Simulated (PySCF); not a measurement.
## Pa⁸⁶⁺: fine-structure interval

Pa⁸⁶⁺ [He] 2s2 2p1 [2p1/2^1, M_J = 1/2] → Pa⁸⁶⁺ [He] 2s2 2p1 [2p3/2^1, M_J = 3/2], as a difference of total energies. Computed with PySCF 2.14 in an uncontracted even-tempered set (16 s from 86 bohr⁻², ratio 2.4; 13 p from 110 bohr⁻², ratio 2.4; 5 d from 350 bohr⁻², ratio 2.6; 4 f from 530 bohr⁻², ratio 2.6), with the two-component X2C-1e Hamiltonian. Correlated levels: nothing frozen; the 20 highest virtual spinors dropped. "Screened" scales the spin-orbit matrix elements by Boettger's factors to mimic the two-electron term; Breit and QED terms are absent.

```json
{"method": "GHF (screened spin-orbit)", "fine-structure interval (cm⁻¹)": "31427000"}
{"method": "GMP2 (screened spin-orbit)", "fine-structure interval (cm⁻¹)": "31401000"}
{"method": "GHF (bare spin-orbit)", "fine-structure interval (cm⁻¹)": "32285000"}
```
